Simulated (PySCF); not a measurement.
**Telling isomers of C7H14SSi apart by NMR**

How the numbers were obtained: geometry: PBE0-D3(BJ)/def2-SVP, shieldings: GIAO PBE0/pcSseg-1, in PySCF (in vacuum, a single conformation, non-relativistic, one averaged value for each set of equivalent atoms).

References, each an isolated molecule treated in the same way: 1H (31.27 ppm) and 13C (184.41 ppm) vs TMS. Where no couplings were computed, multiplicities follow the n + 1 count of equivalent neighbours, and m marks all less simple cases (inequivalent or close neighbours, rings, F or P nearby). Shifts are as computed. Against solution values, carbons near 30 ppm lie about +2 ppm off and those near 130 ppm about +5 ppm. Of 1313 compounds with measured shifts, 239 miss one by over three times the rms of a fit or turn the order of signals round; such compounds aren't used in these exercises.

(1) Tabulate the signals of `[SiH3]S[C@H]1C[C@H]2C[C@H](C2)C1`, `[SiH3]S[C@@H]1CC12CCCC2` and their relative energies.

(2) What is the quickest way to tell [SiH3]S[C@H]1C[C@H]2C[C@H](C2)C1 from [SiH3]S[C@@H]1CC12CCCC2?

Results:

(1) 
```json
{"SMILES": "[SiH3]S[C@H]1C[C@H]2C[C@H](C2)C1", "carbon types": "3×CH 4×CH2", "δC": "42.2, 41.4, 39.8, 36.0, 28.1", "δH": "4.60 (s, 3H), 2.97 (m, 1H), 2.22 (m, 2H), 2.13 (m, 2H), 2.11 (m, 1H), 1.77 (m, 1H), 1.63 (m, 2H), 1.61 (m, 1H), 1.08 (m, 1H)", "E rel. (kcal/mol)": "0.0"}
{"SMILES": "[SiH3]S[C@@H]1CC12CCCC2", "carbon types": "1×C 1×CH 5×CH2", "δC": "40.3, 32.0, 30.7, 29.4, 28.2, 27.8, 19.6", "δH": "4.45 (s, 3H), 1.83 (m, 1H), 1.79 (m, 1H), 1.76 (m, 1H), 1.66 (m, 1H), 1.58 (m, 1H), 1.47 (m, 1H), 1.46 (m, 1H), 1.33 (m, 1H), 1.12 (m, 1H), 0.79 (m, 1H), 0.43 (m, 1H)", "E rel. (kcal/mol)": "0.5"}
```

Energies are electronic energies at PBE0/pcSseg-1 on these geometries, without zero-point or thermal terms, each for the one conformer computed, which needn't be the lowest.

(2) Count the carbon signals: 5 against 7. The first has an sp3 CH bonded to S at 39.8 ppm, the second a three-membered-ring carbon (C) at 30.7 ppm. Their most deshielded carbons lie at 42.2 and 40.3 ppm.

Time and hardware: of two timed runs behind this (PBE0/pcSseg-1 NMR shielding; inputs of 23 atoms), the shorter needed 51 s of wall time and the longer 1.8 min, on one thread of Arm Neoverse N1 or Arm Neoverse V1. The hosts were shared with other jobs, which can slow a run.
